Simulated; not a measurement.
Results at the PBE0-D4/def2-TZVP geometry: HOMO energy (PBE0/def2-TZVPP) -7.51 eV; HOMO energy (B3LYP/def2-TZVPP) -7.29 eV; LUMO energy (PBE/def2-TZVPP) -0.46 eV.

Each molecule was computed in one conformer, which needn't be the lowest.

**Question.** Which molecule gave them?
A. `[CH3][SnH2]/[CH]=C\F`
B. `C=C1C=C1S`
C. `N[SiH2]CCF`
D. `O=COC[SiH2]Cl`

**Answer.** C. The others give `O=COC[SiH2]Cl`: -8.48, -8.25, -1.34; `C=C1C=C1S`: -5.83, -5.61, -1.42; `[CH3][SnH2]/[CH]=C\F`: -7.59, -7.36, -1.17.

B3LYP here is the variant with VWN-RPA as its local correlation; programs differ in this.

Wall times of runs on species here: PBE0-D4/def2-TZVP vibrational analysis (2 runs), 2.9 to 4.7 min each. They ran on 2 to 4 threads of Arm Neoverse V1 (where recorded). Some shared hosts; development build.
